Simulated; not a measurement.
Results of a calculation; reference values are marked as such.
All-electron atom: the thallium ion Tl2+ in [Xe] 4f14 5d10 6s1. Code: a radial shooting solver on a logarithmic mesh with Libxc functionals. Model: scalar-relativistic Kohn-Sham, r2SCAN, spin-polarised, spherical densities, finite nucleus; open shells are filled with parallel spins first (spin-orbit coupling, left out, can overturn this in heavy ions); meta-GGA in the generalised Kohn-Sham scheme; Fermi nuclear charge, rms radius 5.4759 fm.

Normalised radial functions P(r) = r R(r), r in bohr:

| r | 4f up | 5d up |
|---|---|---|
| 0.001754 | 0.0000 | 0.0000 |
| 0.002358 | 0.0000 | 0.0001 |
| 0.00317 | 0.0000 | 0.0002 |
| 0.004296 | 0.0000 | 0.0005 |
| 0.005776 | 0.0000 | 0.0011 |
| 0.007765 | 0.0001 | 0.0023 |
| 0.01044 | 0.0002 | 0.0051 |
| 0.01404 | 0.0006 | 0.0107 |
| 0.01902 | 0.0016 | 0.0226 |
| 0.02558 | 0.0046 | 0.0447 |
| 0.03439 | 0.0126 | 0.0837 |
| 0.04623 | 0.0326 | 0.1451 |
| 0.06216 | 0.0795 | 0.2260 |
| 0.08357 | 0.1792 | 0.3009 |
| 0.1133 | 0.3732 | 0.3106 |
| 0.1523 | 0.6741 | 0.1801 |
| 0.2047 | 1.0521 | -0.1011 |
| 0.2752 | 1.3871 | -0.3958 |
| 0.3701 | 1.5076 | -0.4514 |
| 0.4975 | 1.3189 | -0.1254 |
| 0.6743 | 0.9022 | 0.4404 |
| 0.9066 | 0.4806 | 0.8645 |
| 1.219 | 0.1905 | 0.9384 |
| 1.639 | 0.0531 | 0.7229 |
| 2.203 | 0.0097 | 0.4173 |
| 2.962 | 0.0010 | 0.1751 |
| 4.015 | 0.0000 | 0.0464 |
| 5.397 | 0.0000 | 0.0072 |
| 7.257 | 0.0000 | 0.0005 |

4f up: eigenvalue -133.18 eV, 0 radial nodes, <r> = 0.468 bohr, 90 % of the charge inside 0.745 bohr. 5d up: eigenvalue -33.829 eV, 2 radial nodes at r = 0.186, 0.535 bohr, <r> = 1.37 bohr, 90 % of the charge inside 2.08 bohr.

Time and hardware: the run behind this took 0.25 s (wall time) on one thread (processor not recorded).
